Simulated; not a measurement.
Program: an electronic-structure code.

The input (input.yaml):

```yaml
crystal:
  periodic: [false, false, false]
  atoms:
    - { symbol: Ge, position_ang: [-0.802811, 0.569633, -0.362029] }
    - { symbol: Si, position_ang: [1.107674, -0.856797, -0.190193] }
    - { symbol: O, position_ang: [-1.575848, 0.744829, 1.243554] }
    - { symbol: H, position_ang: [-0.971925, 1.097498, 1.905454] }
    - { symbol: H, position_ang: [-0.411161, 1.961362, -0.914461] }
    - { symbol: H, position_ang: [-1.909505, -0.041563, -1.235403] }
    - { symbol: H, position_ang: [2.090688, -0.268035, 0.772045] }
    - { symbol: H, position_ang: [1.770551, -0.999944, -1.523295] }
    - { symbol: H, position_ang: [0.702335, -2.206986, 0.304428] }
basis:
  gaussian: { orbitals: def2-SVP }
hamiltonian:
  xc: pbe0
  dispersion: d4
neb:
  order_check: false
  images: 9
  f_tol: 0.03
  max_iterations: 8
  final_atoms:
    - { symbol: H, position_ang: [1.15420107, -2.42780675, 0.59082677] }
    - { symbol: H, position_ang: [1.57082938, -0.92340135, -1.29856713] }
    - { symbol: H, position_ang: [2.47825974, -0.38169433, 0.91182487] }
    - { symbol: H, position_ang: [-2.07934729, 0.09928513, -1.14748529] }
    - { symbol: H, position_ang: [-0.52242294, 2.1206821, -0.76723285] }
    - { symbol: H, position_ang: [0.09195945, -0.25060238, 0.50066055] }
    - { symbol: O, position_ang: [-2.3960698, 1.54331701, 1.22789139] }
    - { symbol: Si, position_ang: [1.34838117, -1.01137382, 0.17375107] }
    - { symbol: Ge, position_ang: [-1.64579277, 1.23159138, -0.19156938] }
  initial_path: idpp
```

Launched with:

```bash
$ dft run input.yaml --threads 2 --pin off --max-ram 3072MiB --backend cpu --events-out ev --progress --plain --runs-dir out
```

Does this input run?

The input was rejected before any iteration.

```
Error: 6 input errors — fix all and re-run
  1. invalid value for `neb.final_atoms`: atom 0 is H but atom 0 of crystal.atoms is Ge — the final endpoint must list the same atoms in the same order
  2. invalid value for `neb.final_atoms`: atom 1 is H but atom 1 of crystal.atoms is Si — the final endpoint must list the same atoms in the same order
  3. invalid value for `neb.final_atoms`: atom 2 is H but atom 2 of crystal.atoms is O — the final endpoint must list the same atoms in the same order
  4. invalid value for `neb.final_atoms`: atom 6 is O but atom 6 of crystal.atoms is H — the final endpoint must list the same atoms in the same order
  5. invalid value for `neb.final_atoms`: atom 7 is Si but atom 7 of crystal.atoms is H — the final endpoint must list the same atoms in the same order
  6. invalid value for `neb.final_atoms`: atom 8 is Ge but atom 8 of crystal.atoms is H — the final endpoint must list the same atoms in the same order
```

Time and hardware: the PBE0-D4/def2-SVP path search behind this (9 atoms in its input) lasted 0.03 s of wall time on 2 threads of Intel Xeon Platinum 8375C (Ice Lake). The host was shared with other jobs. The program was a development build.
